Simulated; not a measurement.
C₂H₇CdNO (`C[N](C)[Cd][OH]`). Charge 0, multiplicity 1. Cd: def2 effective core potential.

```csv
atom,x (Å),y (Å),z (Å)
C1,0.979,1.199,0.123
N2,0.389,-0.114,0.176
C3,0.827,-0.935,-0.924
Cd4,-1.471,-0.325,0.875
O5,-3.175,-0.654,1.794
H6,2.076,1.120,0.151
H7,0.727,1.767,-0.789
H8,0.679,1.804,0.984
H9,0.564,-0.531,-1.918
H10,0.413,-1.944,-0.856
H11,1.923,-1.034,-0.906
H12,-3.932,-0.352,1.288
```

Task: List the harmonic frequencies (cm⁻¹, unscaled) at PBE0-D4/def2-TZVP. (Best estimate.)

Result: Computed: 95, 102, 149, 169, 240, 251, 272, 305, 509, 609, 792, 995, 1084, 1114, 1150, 1232, 1268, 1437, 1459, 1463, 1472, 1497, 1511, 2937, 2939, 2986, 2994, 3091, 3092, 3894.

Task: Is this a minimum?

Result: Yes, all 30 modes are real.

Task: Give the ideal-gas thermochemistry at 298.15 K and 1 bar (rigid rotor, harmonic oscillator; point group Cs, symmetry number 1).

Result: Zero-point energy 245.9 kJ/mol; H(298) − E = 269.5 kJ/mol; entropy 371.9 J/(mol·K), of which translation 173.2, rotation 113.8, vibration 85.0; G(298) − E = 158.6 kJ/mol. Modes under 100 cm⁻¹ are hindered rotations or soft bends, so the harmonic entropy is rough.

Task: And at 400, 500, 600, 800 and 1000 K?

Result: 
| T (K) | H − E (kJ/mol) | S (J/mol/K) | G − E (kJ/mol) |
| --- | --- | --- | --- |
| 400 | 282.2 | 408.5 | 118.8 |
| 500 | 296.6 | 440.5 | 76.3 |
| 600 | 312.6 | 469.8 | 30.8 |
| 800 | 348.8 | 521.6 | -68.5 |
| 1000 | 389.2 | 566.6 | -177.4 |

Task: Rotational constants (cm⁻¹)?

Result: 0.3123, 0.05156, 0.04541.

Wall times of runs on this molecule (12 atoms): PBE0-D4/def2-TZVP relaxation, 19 s; PBE0-D4/def2-TZVP vibrational analysis, 2.7 min. They ran on 4 threads of Arm Neoverse V2. The hosts were shared with other jobs. The program was a development build.
